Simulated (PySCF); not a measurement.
Isomers of C4H8F2OSi. Level of theory: PySCF, TDDFT CAM-B3LYP/def2-SVPD, vertical, gas phase, core orbitals frozen in the response. Geometries: GFN2-xTB; one conformer of each isolated species. Triplets are in the Tamm–Dancoff approximation.

A. `C[C@@H](F)[Si@@H](C=O)CF`
B. `CO[Si@@H](F)C/C=C/F`
C. `FCO[C@@H]1[SiH2]C[C@H]1F`

Lowest singlet levels (six at most, fewer where fewer were computed) with oscillator strengths:

1. 183 nm (f 0.269); 178 nm (f 0.009); 169 nm (f 0.008); 166 nm (f 0.026); 160 nm (f 0.041); 152 nm (f 0.030); T1 4.29 eV
2. 172 nm (f 0.027); 169 nm (f 0.051); 161 nm (f 0.006); 159 nm (f 0.039); 157 nm (f 0.017); 156 nm (f 0.014); T1 6.49 eV
3. 389 nm (f 0.001); 197 nm (f 0.034); 187 nm (f 0.008); 182 nm (f 0.049); 176 nm (f 0.031); 166 nm (f 0.037); T1 2.50 eV

Task: Which spectrum belongs to which structure?

Result: 1 = B, 2 = C, 3 = A.
- A: S1 at 3.19 eV, HOMO→LUMO (95%); Löwdin shares by element: HOMO oxygen 49%, carbon 21% or more, silicon 11%, hydrogen 10% or more; LUMO carbon 38% or more, oxygen 33%, silicon 12%, hydrogen 6% or more; HOMO -8.72 and LUMO -0.73 eV.
- B: S1 at 6.77 eV, HOMO→LUMO (73%), HOMO→LUMO+1 (21%); Löwdin shares by element: HOMO carbon 70% or more, fluorine 14% or more (atoms not listed hold the other 16%); LUMO carbon 41% or more, silicon 15% (atoms not listed hold the other 44%); HOMO -8.55 and LUMO 1.06 eV.
- C: S1 at 7.21 eV, HOMO→LUMO (78%); Löwdin shares by element: HOMO carbon 28% or more, oxygen 19%, silicon 14%, fluorine 12% or more (atoms not listed hold the other 28%); LUMO silicon 34%, hydrogen 22% or more, carbon 10% or more (atoms not listed hold the other 34%); HOMO -9.68 and LUMO 0.74 eV.

Without π bonds the low states are Rydberg-like; a valence basis with one diffuse set may place them up to an eV too high.

Cost: 3 timed runs behind this (TDDFT CAM-B3LYP/def2-SVPD; inputs of 16 atoms) took 67 s to 2.2 min of wall time each, on one thread of Arm Neoverse N1 or Arm Neoverse V2. The hosts were shared with other jobs.
